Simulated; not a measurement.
Pu5+, 89 electrons, occupied as [Rn] 5f3.

Calculated with a radial shooting solver on a logarithmic mesh with Libxc functionals: Dirac Kohn-Sham, BLYP, spin-unpolarised, spherical densities, point nucleus; open shells fill j = l - 1/2 first.

Energy parts (eV):
total: -807874.88
kinetic: 1004123.76
electron-nucleus: -2093369.27
Hartree: 294912.31
exchange-correlation: -13541.67

Orbitals (lengths in bohr, moments of r in powers of bohr; <r^-3> diverges for s and p1/2):
orbital  occ.  eigenvalue (eV)  <r^-3>       <r^4>
1s1/2       2        -122173.8       -   1.739e-07
2s1/2       2        -23052.11       -  0.00002335
2p1/2       2        -22238.64       -  0.00001329
2p3/2       4        -17972.72   38220  0.00002605
3s1/2       2        -5904.237       -   0.0008303
3p1/2       2        -5535.922       -   0.0007023
3p3/2       4        -4547.341    9569    0.001146
3d3/2       4        -3971.859    1707   0.0007212
3d5/2       6        -3773.905    1297   0.0008285
4s1/2       2        -1567.799       -     0.01667
4p1/2       2        -1401.110       -     0.01690
4p3/2       4        -1140.466    2555     0.02631
4d3/2       4        -877.4126   429.6     0.02725
4d5/2       6        -829.8532   317.4     0.03075
4f5/2       6        -483.8203   79.44     0.03153
4f7/2       8        -471.1893   74.13     0.03341
5s1/2       2        -397.5629       -      0.2908
5p1/2       2        -331.7530       -      0.3453
5p3/2       4        -268.0046   623.4      0.5390
5d3/2       4        -171.7251   88.27      0.8704
5d5/2       6        -162.1211   64.37      0.9896
6s1/2       2        -104.1231       -       5.927
6p1/2       2         -83.6226       -       8.650
6p3/2       4         -71.3371   118.4       13.75
5f5/2       3         -59.1348   8.780       4.614
5f7/2       0         -57.7984   8.077       4.972

The highest occupied level is 5f5/2 at -59.135 eV. For comparison, the ionisation energy in NIST's Atomic Spectra Database is 80 eV (theoretical). In exact Kohn-Sham theory the highest level is minus the ionisation energy, but local and semilocal functionals leave it too shallow, through self-interaction and a potential that decays too fast; potentials with the right tail come closer. The density falls to 0.001 e/bohr^3 at r = 3.25 bohr. Summed over all electrons, <r^2> = 43.32 bohr^2, which gives a Langevin (diamagnetic) susceptibility term of -34.3 x 10^-6 cm^3/mol.

Beside tabulated values, note that spin-unpolarised runs miss the spin-polarisation part of the exchange energy of open shells.

Time and hardware: the run behind this took 0.26 s (wall time) on one thread (processor not recorded).
